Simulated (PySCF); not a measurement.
## Fractional electron number in At (astatine, neutral)

The 6p beta orbital of [Xe] 4f14 5d10 6s2 6p5 is emptied in steps (occupation f), with all orbitals relaxed, ending at [Xe] 4f14 5d10 6s2 6p4. Calculation: PySCF 2.14, in aug-cc-pVDZ-PP with ECP60MDF; scalar relativity through the core potential. The exact energy is a straight line in f; departures are measured from the line between the end points of the same method.

Problem. Among UHF, LDA, PBE, PBE0, r2SCAN, LC-wPBE, BHandHLYP, wB97X, r2SCAN0, M06-2X, which shows the largest delocalisation error (convex curve), and which is closest to linear?

Solution. Most convex: LDA (-0.962 eV at f = 0.5); closest to linear: LC-wPBE (-0.010 eV).

```tsv
f	UHF (eV)	LDA (eV)	PBE (eV)	PBE0 (eV)	r2SCAN (eV)	LC-wPBE (eV)	BHandHLYP (eV)	wB97X (eV)	r2SCAN0 (eV)	M06-2X (eV)
1	0.000	0.000	0.000	0.000	0.000	0.000	0.000	0.000	0.000	0.000
0.75	0.124	-0.718	-0.692	-0.491	-0.633	-0.009	-0.313	-0.110	-0.451	-0.224
0.5	0.159	-0.962	-0.926	-0.655	-0.833	-0.010	-0.422	-0.164	-0.593	-0.298
0.25	0.115	-0.725	-0.697	-0.492	-0.616	-0.006	-0.321	-0.138	-0.437	-0.263
0	0.000	0.000	0.000	0.000	0.000	0.000	0.000	0.000	0.000	0.000
```

| method | E(f=0) − E(f=1) (eV) | −ε at f=1 (eV) | −ε at f=0.5 (eV) |
| --- | --- | --- | --- |
| UHF | 9.027 | 9.718 | 9.004 |
| LDA | 10.292 | 6.490 | 10.274 |
| PBE | 9.981 | 6.309 | 9.969 |
| PBE0 | 9.997 | 7.386 | 9.996 |
| r2SCAN | 9.968 | 6.565 | 10.016 |
| LC-wPBE | 9.993 | 9.946 | 10.000 |
| BHandHLYP | 9.975 | 8.326 | 9.953 |
| wB97X | 10.119 | 9.587 | 10.044 |
| r2SCAN0 | 9.996 | 7.562 | 10.036 |
| M06-2X | 9.791 | 8.501 | 9.696 |

Reference removal energy between the ground levels: 9.318 eV (measured; NIST Atomic Spectra Database, ionization energies). The calculation has no spin-orbit coupling. UHF lacks correlation.

Time and hardware: 10 timed runs behind this took 0.11 to 5.2 s of wall time each (median 2.9 s), on one thread of Arm Neoverse V1. The hosts were shared, so the times are rough.
